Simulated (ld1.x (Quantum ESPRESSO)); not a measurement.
**Building the RRKJ potential for carbon (C) (PBEsol, scalar-relativistic).**

The input file (ld1.x (Quantum ESPRESSO) 7.5):

```
&input
   title='C', zed=6., rel=1, dft='PBESOL', iswitch=3,
   config='[He] 2s2 2p2',
   nld=2, rlderiv=3.35, eminld=-3.0, emaxld=5.0, deld=0.02
 /
 &inputp
   pseudotype=2, tm=.false., rho0=0.02, lloc=0,
   nlcc=.false.,
   file_pseudopw='C.UPF', file_wfcaegen='ae.wfc', file_wfcncgen='nc.wfc', file_beta='beta', file_chi='chi'
 /
2
2P  2  1   2.00   0.00  3.10  3.10  0.0
2S  1  0   2.00   0.00  1.25  1.25  0.0
 &test
   configts(1)='2s2 2p2'
 /
```

Command:

```bash
ld1.x < C.in > C.out
```

Output (shortened: banner, matrices, multipoles, cross overlaps and the repeated all-electron block are left out):

```
Program LD1 v.7.5
     --------------------------- All-electron run ----------------------------

     C
     scalar relativistic calculation

     atomic number is  6.00
     dft =PBESOL   lsd =0 sic =0 latt =0  beta=0.20 tr2=1.0E-14
     Exchange-correlation= PBESOL
                           (   1   4  10   8   0   0   0)
     mesh =1073 r(mesh) = 100.30751 a.u. xmin = -7.00 dx = 0.01250
     1 Ry =  13.60569312 eV, c = 137.03599908

     n l     nl                  e(Ry)          e(Ha)          e(eV)
     1 0     1S 1( 2.00)       -19.9949        -9.9975      -272.0447
     2 0     2S 1( 2.00)        -1.0031        -0.5016       -13.6482
     2 1     2P 1( 2.00)        -0.3847        -0.1923        -5.2335

     final scf error:  2.0E-15 reached in  33 iterations

     Etot =     -75.186894 Ry,     -37.593447 Ha,   -1022.969813 eV

     Ekin =      74.940606 Ry,      37.470303 Ha,    1019.618881 eV
     Encl =    -175.649089 Ry,     -87.824544 Ha,   -2389.827600 eV
     Eh   =      35.311091 Ry,      17.655545 Ha,     480.431861 eV
     Exc  =      -9.789502 Ry,      -4.894751 Ha,    -133.192956 eV

     normalization and overlap integrals

     s(1S/1S) =  1.000000  <r> =   0.2713  <r2> =    0.0998  r(max) =   0.1752
     s(2S/2S) =  1.000000  <r> =   1.5764  <r2> =    3.0088  r(max) =   1.2162
     s(2P/2P) =  1.000000  <r> =   1.7996  <r2> =    4.2490  r(max) =   1.2011

     ------------------------ End of All-electron run ------------------------

     --------------------- Generating NC pseudopotential ---------------------

      Generating local pot.: lloc=0, matching radius rcloc =   1.2500

      Wfc   2P  rcut= 3.106  Estimated cut-off energy=       18.70 Ry
      This function has    0 nodes for 0 < r <    3.106

     ------------------- End of pseudopotential generation -------------------

     Computing logarithmic derivative in   3.36864
     Computing logarithmic derivative in   3.36864
     Computing the partial wave expansion
       no projector for channel:   0
     R is outside the sphere for l=    1 j= 0.00

     ---------------------- Testing the pseudopotential ----------------------

     C
     scalar relativistic calculation

     atomic number is  6.00   valence charge is  4.00
     dft =PBESOL   lsd =0 sic =0 latt =0  beta=0.20 tr2=1.0E-14
     mesh =1073 r(mesh) = 100.30751 xmin = -7.00 dx = 0.01250

     n l     nl             e AE (Ry)        e PS (Ry)    De AE-PS (Ry)
     1 0     2S   1( 2.00)       -1.00312       -1.00313        0.00001
     2 1     2P   1( 2.00)       -0.38465       -0.38465        0.00000

     eps = 9.4E-15  iter = 15

     Etot =     -75.186894 Ry,     -37.593447 Ha,   -1022.969813 eV
     Etotps =   -10.357118 Ry,      -5.178559 Ha,    -140.915766 eV

     Ekin =       5.086134 Ry,       2.543067 Ha,      69.200383 eV
     Encl =     -20.091092 Ry,     -10.045546 Ha,    -273.353239 eV
     Ehrt =       8.382606 Ry,       4.191303 Ha,     114.051167 eV
     Ecxc =      -2.678534 Ry,      -1.339267 Ha,     -36.443312 eV
     Epseu=      -1.056232 Ry,      -0.528116 Ha,     -14.370765 eV

     ---------------------- End of pseudopotential test ----------------------
```

Generation and configuration tests took about 0.86 s on one core of a shared server CPU.

Transferability test of the new file with ld1.x, input:

```
&input
   title='C', zed=6., rel=1, dft='PBESOL', iswitch=2,
   config='[He] 2s2 2p2'
 /
 &test
   file_pseudo='C.UPF', nconf=8,
   configts(1)='2s2 2p2',
   configts(2)='2s2 2p1',
   configts(3)='2s2 2p0',
   configts(4)='2s1 2p0',
   configts(5)='2s1 2p3',
   configts(6)='2s2 2p1.5',
   configts(7)='2s0 2p4',
   configts(8)='2s1 2p2'
 /
```

```bash
ld1.x < C.test.in > C.test.out
```

Pseudopotential blocks of its output, shortened (energy terms left out; the distinct warnings before each block abridged to one line each):

```
     ---------------------- Testing the pseudopotential ----------------------

     n l     nl             e AE (Ry)        e PS (Ry)    De AE-PS (Ry)
     1 0     2S   1( 2.00)       -1.00312       -1.00313        0.00001
     2 1     2P   1( 2.00)       -0.38465       -0.38465        0.00000

     eps = 8.1E-15  iter = 14

     Etot =     -75.186895 Ry,     -37.593447 Ha,   -1022.969814 eV
     Etotps =   -10.357118 Ry,      -5.178559 Ha,    -140.915766 eV

     ---------------------- End of pseudopotential test ----------------------

          Warning: n=2, l=1 expected 0 nodes, found 1
     ---------------------- Testing the pseudopotential ----------------------

     n l     nl             e AE (Ry)        e PS (Ry)    De AE-PS (Ry)
     1 0     2S   1( 2.00)       -1.88303       -1.86505       -0.01798  !
     2 1     2P   1( 1.00)       -1.24262       -1.19821       -0.04441  !

     eps = 9.5E-15  iter = 10

     Etot =     -74.393944 Ry,     -37.196972 Ha,   -1012.181172 eV
     Etotps =    -9.580024 Ry,      -4.790012 Ha,    -130.342873 eV
     dEtot_ae =       0.792950 Ry
     dEtot_ps =       0.777093 Ry,   Delta E=       0.015857 Ry

     ---------------------- End of pseudopotential test ----------------------

          ---------------------- Testing the pseudopotential ----------------------

     n l     nl             e AE (Ry)        e PS (Ry)    De AE-PS (Ry)
     1 0     2S   1( 2.00)       -2.95303       -2.85731       -0.09572  !
     2 1     2P   1( 0.00)       -2.32081       -2.13505       -0.18576  !

     eps = 8.3E-15  iter =  9

     Etot =     -72.628609 Ry,     -36.314305 Ha,    -988.162571 eV
     Etotps =    -7.920067 Ry,      -3.960033 Ha,    -107.758001 eV
     dEtot_ae =       2.558285 Ry
     dEtot_ps =       2.437051 Ry,   Delta E=       0.121234 Ry

     ---------------------- End of pseudopotential test ----------------------

          ---------------------- Testing the pseudopotential ----------------------

     n l     nl             e AE (Ry)        e PS (Ry)    De AE-PS (Ry)
     1 0     2S   1( 1.00)       -4.10371       -3.98193       -0.12178  !
     2 1     2P   1( 0.00)       -3.51170       -3.18891       -0.32279  !

     eps = 4.8E-15  iter = 16

     Etot =     -69.103328 Ry,     -34.551664 Ha,    -940.198681 eV
     Etotps =    -4.503241 Ry,      -2.251621 Ha,     -61.269718 eV
     dEtot_ae =       6.083566 Ry
     dEtot_ps =       5.853877 Ry,   Delta E=       0.229690 Ry

     ---------------------- End of pseudopotential test ----------------------

          ---------------------- Testing the pseudopotential ----------------------

     n l     nl             e AE (Ry)        e PS (Ry)    De AE-PS (Ry)
     1 0     2S   1( 1.00)       -1.03670       -1.05787        0.02117  !
     2 1     2P   1( 3.00)       -0.41657       -0.42931        0.01273  !

     eps = 7.6E-15  iter = 19

     Etot =     -74.567546 Ry,     -37.283773 Ha,   -1014.543147 eV
     Etotps =    -9.733402 Ry,      -4.866701 Ha,    -132.429677 eV
     dEtot_ae =       0.619349 Ry
     dEtot_ps =       0.623716 Ry,   Delta E=      -0.004367 Ry

     ---------------------- End of pseudopotential test ----------------------

          ---------------------- Testing the pseudopotential ----------------------

     n l     nl             e AE (Ry)        e PS (Ry)    De AE-PS (Ry)
     1 0     2S   1( 2.00)       -1.41543       -1.41216       -0.00328
     2 1     2P   1( 1.50)       -0.78268       -0.76997       -0.01271  !

     eps = 5.5E-15  iter = 12

     Etot =     -74.897854 Ry,     -37.448927 Ha,   -1019.037222 eV
     Etotps =   -10.070588 Ry,      -5.035294 Ha,    -137.017323 eV
     dEtot_ae =       0.289040 Ry
     dEtot_ps =       0.286530 Ry,   Delta E=       0.002510 Ry

     ---------------------- End of pseudopotential test ----------------------

          ---------------------- Testing the pseudopotential ----------------------

     n l     nl             e AE (Ry)        e PS (Ry)    De AE-PS (Ry)
     1 0     2S   1( 0.00)       -1.06630       -1.10776        0.04146  !
     2 1     2P   1( 4.00)       -0.44496       -0.47046        0.02549  !

     eps = 6.1E-15  iter = 10

     Etot =     -73.946776 Ry,     -36.973388 Ha,   -1006.097138 eV
     Etotps =    -9.100566 Ry,      -4.550283 Ha,    -123.819511 eV
     dEtot_ae =       1.240119 Ry
     dEtot_ps =       1.256552 Ry,   Delta E=      -0.016433 Ry

     ---------------------- End of pseudopotential test ----------------------

          ---------------------- Testing the pseudopotential ----------------------

     n l     nl             e AE (Ry)        e PS (Ry)    De AE-PS (Ry)
     1 0     2S   1( 1.00)       -1.89098       -1.92196        0.03098  !
     2 1     2P   1( 2.00)       -1.25063       -1.24777       -0.00285

     eps = 6.8E-15  iter = 22

     Etot =     -73.753535 Ry,     -36.876768 Ha,   -1003.467967 eV
     Etotps =    -8.909341 Ry,      -4.454671 Ha,    -121.217761 eV
     dEtot_ae =       1.433359 Ry
     dEtot_ps =       1.447777 Ry,   Delta E=      -0.014417 Ry

     ---------------------- End of pseudopotential test ----------------------
```
